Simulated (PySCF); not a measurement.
Trends in electronic spectra. Method: PySCF, TDDFT CAM-B3LYP/def2-SVPD, vertical, gas phase, core orbitals frozen in the response. Geometries: PBE0-D3(BJ)/def2-SVP; one conformer of each isolated species. Triplets are in the Tamm–Dancoff approximation. Relativistic effects are left out although some hold elements past zinc.

**Question.** Rank by computed lowest singlet excitation energy, lowest first.
A. `CSc1ccccc1F`
B. `CCO[C@@H]1C[S][GeH2][S]1`
C. `C[CH2][Al]([NH2])[CH2]C`
D. `C[Si](C)(C)C(F)(F)F`
E. `[SiH3][AsH][SiH3]`

**Answer.** A (4.96 eV), B (5.15 eV), E (5.86 eV), C (6.06 eV), D (8.53 eV).

```json
{"SMILES": "CSc1ccccc1F", "S1 (eV)": "4.96", "α (au)": "103.6", "LUMO (eV)": "0.50", "gap (eV)": "7.91", "T1 (eV)": "3.79", "S1 mainly": "H→L (56%)"}
{"SMILES": "CCO[C@@H]1C[S][GeH2][S]1", "S1 (eV)": "5.15", "α (au)": "123.6", "LUMO (eV)": "0.35", "gap (eV)": "8.67", "T1 (eV)": "4.80", "S1 mainly": "H→L (83%)"}
{"SMILES": "[SiH3][AsH][SiH3]", "S1 (eV)": "5.86", "α (au)": "93.6", "LUMO (eV)": "0.53", "gap (eV)": "9.12", "T1 (eV)": "5.20", "S1 mainly": "H→L (84%)"}
{"SMILES": "C[CH2][Al]([NH2])[CH2]C", "S1 (eV)": "6.06", "α (au)": "84.0", "LUMO (eV)": "0.42", "gap (eV)": "8.77", "T1 (eV)": "5.75", "S1 mainly": "H→L+1 (97%)"}
{"SMILES": "C[Si](C)(C)C(F)(F)F", "S1 (eV)": "8.53", "α (au)": "76.8", "LUMO (eV)": "0.95", "gap (eV)": "11.33", "T1 (eV)": "8.29", "S1 mainly": "H-2/H-1→L (≥89%)"}
```

H and L stand for HOMO and LUMO. A slash joins orbitals within 0.01 eV of each other, whose weights are summed (≥ marks a lower bound).

- `CSc1ccccc1F`: Löwdin shares by element: HOMO sulfur 42%, carbon 31% or more (atoms not listed hold the other 26%); LUMO carbon 69% or more (atoms not listed hold the other 31%).
- `CCO[C@@H]1C[S][GeH2][S]1`: Löwdin shares by element: HOMO (one of a set within 0.03 eV) sulfur 73%, germanium 8%, carbon 8% or more; LUMO sulfur 55%, germanium 18%, hydrogen 6% or more (atoms not listed hold the other 21%).
- `[SiH3][AsH][SiH3]`: Löwdin shares by element: HOMO arsenic 62%, silicon 23%, hydrogen 5% or more; LUMO silicon 41%, arsenic 30%, hydrogen 9% or more (atoms not listed hold the other 20%).
- `C[CH2][Al]([NH2])[CH2]C`: Löwdin shares by element: HOMO carbon 55% or more, aluminium 17% (atoms not listed hold the other 28%); LUMO aluminium 58% (atoms not listed hold the other 42%).
- `C[Si](C)(C)C(F)(F)F`: Löwdin shares by element: HOMO carbon 24% or more, fluorine 23% or more, silicon 18% (atoms not listed hold the other 35%); LUMO carbon 31% or more, silicon 18% (atoms not listed hold the other 51%).

Run times: 5 timed runs behind this (TDDFT CAM-B3LYP/def2-SVPD; inputs of 10 to 18 atoms) took 48 s to 6.5 min of wall time each (median 1.8 min), on one thread of various Arm Neoverse and Intel Xeon processors (where recorded). Some hosts were shared with other jobs, which can slow a run.
